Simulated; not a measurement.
Harmonic frequencies (cm⁻¹) at PBE0-D4/def2-TZVP from the program: 44, 122, 210, 376, 660, 667, 745, 834, 927, 937, 968, 968, 1028, 1292, 1320, 1511, 2241, 2242, 2265, 3102, 3548.

Each molecule was computed in one conformer, which needn't be the lowest.

Question: Which molecule is it?
A. `NC1[SiH2]S1`
B. `[AlH2][CH2][GaH2]`
C. `SC1N[SiH2]1`
D. `[SiH3]NC=S`

Answer: D.

Wall times of runs on species here: PBE0-D4/def2-TZVP vibrational analysis (4 runs), 72 s to 2.7 min each. They ran on 2 threads of various Arm Neoverse and Intel Xeon processors. Shared hosts; development build.
